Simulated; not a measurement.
Geometry (Å), basis def2-TZVPD:
```xyz
4

O     -0.72577    -1.24572    -0.07856
S     -0.02068     0.02563     0.22553
O     -0.67628     1.22534    -0.35484
O      1.44342    -0.03088    -0.01767
```

Output of a run of the program:

```
WARN dft: RAYON_NUM_THREADS=1 ignored (pool sized by the plan → 1); use --threads N
Functional definition: BLYP
integrals: 0.07 GiB planned
845 factors; their error is unknown
mean field: 0.69 GiB planned
mean field evaluation 1: about -16973.0672 eV, gradient 4.7e1 eV
mean field evaluation 2: about -16926.2668 eV, gradient 1.3e2 eV
mean field evaluation 4: about -16980.1607 eV, gradient 4.0e0 eV
mean field evaluation 8: about -16980.2293 eV, gradient 6.5e-2 eV
mean field evaluation 16: about -16980.2271 eV, gradient 1.9e-5 eV
mean field -16980.22710155 eV, -624.0118363706 hartree, gradient 1.6e-5 eV, S^2 0.751828; 0 other end points of the search recorded, 0 dependent functions left out
the calculation of the forces begins
reference -16980.22739448 eV, -624.0118471358 hartree; 21, 20 occupied and 145, 146 virtual orbitals, 845 factors
Total energy: -16980.22739448 eV, -624.0118471358 hartree
Atom 0 at    -0.725768    -1.245715    -0.078559 Å, force    -0.542021    -0.954113    -0.147280 eV/Å
Atom 1 at    -0.020685     0.025630     0.225533 Å, force    -0.055513     0.068740     0.605103 eV/Å
Atom 2 at    -0.676278     1.225338    -0.354839 Å, force    -0.504544     0.918763    -0.356691 eV/Å
Atom 3 at     1.443416    -0.030884    -0.017668 Å, force     1.102078    -0.033390    -0.101132 eV/Å
Dipole moment:    -0.016523     0.020479     0.180176 e Å
```

### Question
Write an input that produces this run.

### Answer
This is not unique; one that fits is 
Input:
```yaml
crystal:
  periodic: [false, false, false]
  atoms:
    - {symbol: O, position_ang: [-0.72576827, -1.24571506, -0.07855872]}
    - {symbol: S, position_ang: [-0.02068496, 0.02563040, 0.22553294]}
    - {symbol: O, position_ang: [-0.67627828, 1.22533825, -0.35483931]}
    - {symbol: O, position_ang: [1.44341647, -0.03088397, -0.01766786]}
basis:
  gaussian:
    orbitals: def2-TZVPD
hamiltonian:
  xc: {name: BLYP}
total_charge: -1
magnetization: {spin_polarized: true, initial_magnetization: 1}
output: {forces: true}
```
